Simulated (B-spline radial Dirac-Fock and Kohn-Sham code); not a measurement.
These are calculated numbers from a radial finite-basis atomic code; the model is ΔSCF Dirac-Fock with Breit, self-energy and vacuum polarisation, finite nucleus, configuration average. Correlation and solid-state effects are left out.

Question: An atom or ion in its tabulated ground configuration has these computed binding energies (the last is its least bound level). Which is it?

| level | binding energy (eV) |
| --- | --- |
| K | 10849.5 |
| L1 | 2221.4 |
| L2,3 | 2092.8 |

Answer: Zn²²⁺: Z = 30 with 8 electrons, [He] 2s2 2p4. The hydrogen-like estimate √(E/Ry) = 28.2 for the K level lies 1.8 below Z; the outermost level, at 2092.8 eV, fixes the charge.

Question: Identify the element and charge state from the binding energies below (tabulated ground configuration; the least bound level is included).

| level | binding energy (eV) |
| --- | --- |
| L1 | 30467.4 |
| M1 | 9471.2 |
| M2 | 9038.6 |
| M3 | 7576.3 |
| N2 | 3701.5 |
| N3 | 3264.9 |
| N6,7 | 2477.2 |

Answer: Md⁴⁷⁺: Z = 101 with 54 electrons, [Kr] 4d10 4f8.

Question: Identify the element and charge state from the binding energies below (tabulated ground configuration; the least bound level is included).

| level | binding energy (eV) |
| --- | --- |
| L1 | 17519.3 |
| L3 | 14686.6 |
| M1 | 5483.8 |
| N1 | 2344.5 |
| N2 | 2211.4 |
| N3 | 2062.6 |
| N4,5 | 1834.8 |

Answer: Pb³⁸⁺: Z = 82 with 44 electrons, [Kr] 4d8.
